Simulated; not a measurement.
Rb24+, configuration [Ne] 3s2 7f1 (not the ground configuration). Calculated with a radial shooting solver on a logarithmic mesh with Libxc functionals: scalar-relativistic Kohn-Sham, SCAN, spin-polarised, spherical densities, finite nucleus; open shells are filled with parallel spins first (spin-orbit coupling, left out, can overturn this in heavy ions); meta-GGA in the generalised Kohn-Sham scheme; Fermi nuclear charge, rms radius 4.2036 fm.

Normalised radial functions P(r) = r R(r), r in bohr:

```
   r/bohr * 7f up (the largest magnitude, 0.805, reaches the edge; | marks zero)
  0.00156                             *
 0.001802                             *
 0.002064                             *
 0.002365                             *
 0.002709                             *
 0.003129                             *
 0.003585                             *
 0.004107                             *
 0.004705                             *
 0.005434                             *
 0.006225                             *
 0.007132                             *
 0.008171                             *
 0.009437                             *
  0.01081                             *
  0.01239                             *
  0.01419                             *
  0.01639                             *
  0.01878                             *
  0.02151                             *
  0.02465                             *
  0.02846                             *
  0.03261                             *
  0.03736                             *
   0.0428                             *
  0.04943                             *
  0.05664                             *
  0.06489                             *
  0.07434                             *
  0.08585                             *
  0.09836                             |*
   0.1127                             |*
   0.1291                             |*
   0.1491                             | *
   0.1708                             |  *
   0.1957                             |    *
   0.2242                             |     *
    0.259                             |       *
   0.2967                             |          *
   0.3399                             |            *
   0.3894                             |             *
   0.4497                             |             *
   0.5152                             |          *
   0.5903                             |     *
   0.6763                            *|
    0.781                   *         |
   0.8948              *              |
    1.025              *              |
    1.175                      *      |
    1.356                             |     *
    1.554                             |                *
     1.78                             |                  *
     2.04                             |       *
    2.356                   *         |
    2.699     *                       |
    3.092  *                          |
    3.543         *                   |
    4.091                   *         |
    4.687                         *   |
     5.37                            *|
    6.153                             *
    7.106                             *
    8.141                             *
```

7f up: eigenvalue -172.44 eV, 3 radial nodes at r = 0.662, 1.28, 2.18 bohr, <r> = 2.66 bohr, 90 % of the charge inside 3.67 bohr.

The calculation behind this took 0.22 s (wall time) on one thread (processor not recorded).
